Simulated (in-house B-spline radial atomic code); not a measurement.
Whole-atom quantities along the 14-electron series, configuration 1s2 2s2 2p6 3s2 3p1/2(2). Breit and QED terms are first order and not part of the total energy; the density at the nucleus is averaged over the nuclear charge. Computed with an all-electron radial atomic-structure program (B-spline basis): Dirac-Hartree-Fock, jj configuration that fills j = l - 1/2 first, finite nuclei.

For ions that NIST doesn't list, the configuration is carried over from the isoelectronic series.

```csv
ion,Z,E/Z² (Eh),Σ<r²> (bohr²),n(0)/Z³ (bohr⁻³),Lamb diamagnetic shielding (ppm),repulsion over attraction,Breit energy (eV),vacuum polarisation (eV)
Fm86+,100,-2.4318,0.086213,10.404,10572.4,0.024787,1068.8,-358.96
Md87+,101,-2.4428,0.083678,10.979,10782.9,0.024445,1108.46,-382.55
No88+,102,-2.4541,0.081221,11.594,10999.5,0.024107,1149.44,-407.77
Lr89+,103,-2.4655,0.078839,12.188,11221.7,0.023774,1191.73,-434.47
Rf90+,104,-2.4774,0.076527,12.886,11451.4,0.023442,1235.52,-463.31
Db91+,105,-2.4895,0.074282,13.633,11688.2,0.023114,1280.8,-494.19
Sg92+,106,-2.5019,0.072103,14.434,11932.6,0.022789,1327.65,-527.28
Bh93+,107,-2.5146,0.069986,15.292,12184.9,0.022466,1376.12,-562.75
Hs94+,108,-2.5277,0.067928,16.242,12446.2,0.022146,1426.33,-600.97
Mt95+,109,-2.541,0.065931,17.118,12714.4,0.021831,1478.17,-641.18
Ds96+,110,-2.5548,0.063988,18.102,12992.6,0.021517,1531.91,-684.57
Rg97+,111,-2.5689,0.062096,19.247,13282.2,0.021204,1587.71,-731.72
Cn98+,112,-2.5835,0.060257,20.419,13581.7,0.020894,1645.5,-782.04
Fl100+,114,-2.6139,0.056724,23.05,14215.6,0.020279,1767.7,-894.51
Mc101+,115,-2.6298,0.055025,24.578,14552.5,0.019973,1832.43,-957.73
Lv102+,116,-2.6461,0.053372,26.145,14901.9,0.01967,1899.58,-1025.31
Ts103+,117,-2.663,0.05176,27.89,15266.9,0.019368,1969.48,-1098.61
Og104+,118,-2.6805,0.050188,29.773,15647.7,0.019067,2042.23,-1177.75
```

**Question.** With what power of Z does the column «Breit energy (eV)» change over this range?

**Answer.** A fit of the logarithm of its size against log Z from Z = 100 to 118 has slope 3.91.

Timing: 18 timed runs behind this took 0.12 to 0.2 s of wall time each (median 0.14 s), on one thread (processor not recorded).
